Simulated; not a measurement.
All-electron atom: Cr+ in [Ar] 3d5 (the NIST ground configuration).

All-electron calculation, scalar-relativistic Kohn-Sham, AM05, spin-polarised, spherical densities, point nucleus; open shells are filled with parallel spins first. Program: a radial shooting solver on a logarithmic mesh with Libxc functionals.

Energy parts (hartree):
part                       energy
total                 -1048.56376
kinetic                1058.78851
electron-nucleus      -2499.12018
Hartree                 438.56133
exchange-correlation    -46.79343

Orbitals (lengths in bohr, moments of r in powers of bohr; r(90%) holds 90 % of the orbital's charge):
[
 {"orbital": "1s up", "occ.": "1", "eigenvalue (hartree)": "-215.8537", "<r^4>": "0.00007632", "r(90%)": "0.114", "<r>": "0.06365", "<r^2>": "0.005447"},
 {"orbital": "1s down", "occ.": "1", "eigenvalue (hartree)": "-215.8543", "<r^4>": "0.00007631", "r(90%)": "0.114", "<r>": "0.06365", "<r^2>": "0.005447"},
 {"orbital": "2s up", "occ.": "1", "eigenvalue (hartree)": "-24.69572", "<r^4>": "0.01827", "r(90%)": "0.456", "<r>": "0.2939", "<r^2>": "0.1021"},
 {"orbital": "2s down", "occ.": "1", "eigenvalue (hartree)": "-24.63203", "<r^4>": "0.01810", "r(90%)": "0.455", "<r>": "0.2933", "<r^2>": "0.1016"},
 {"orbital": "2p up", "occ.": "3", "eigenvalue (hartree)": "-20.80773", "<r^4>": "0.01428", "r(90%)": "0.428", "<r>": "0.2604", "<r^2>": "0.08352"},
 {"orbital": "2p down", "occ.": "3", "eigenvalue (hartree)": "-20.75919", "<r^4>": "0.01411", "r(90%)": "0.426", "<r>": "0.2598", "<r^2>": "0.08307"},
 {"orbital": "3s up", "occ.": "1", "eigenvalue (hartree)": "-2.99999", "<r^4>": "1.469", "r(90%)": "1.36", "<r>": "0.9050", "<r^2>": "0.9471"},
 {"orbital": "3s down", "occ.": "1", "eigenvalue (hartree)": "-2.83906", "<r^4>": "1.483", "r(90%)": "1.36", "<r>": "0.9065", "<r^2>": "0.9505"},
 {"orbital": "3p up", "occ.": "3", "eigenvalue (hartree)": "-1.96045", "<r^4>": "2.202", "r(90%)": "1.50", "<r>": "0.9692", "<r^2>": "1.111"},
 {"orbital": "3p down", "occ.": "3", "eigenvalue (hartree)": "-1.80034", "<r^4>": "2.258", "r(90%)": "1.51", "<r>": "0.9727", "<r^2>": "1.120"},
 {"orbital": "3d up", "occ.": "5", "eigenvalue (hartree)": "-0.40062", "<r^4>": "18.13", "r(90%)": "2.45", "<r>": "1.379", "<r^2>": "2.553"}
]

The highest occupied level is 3d up at -10.901 eV. Spin moment in Bohr magnetons: 5.

The calculation behind this took 0.1 s of wall time on one thread (processor not recorded).
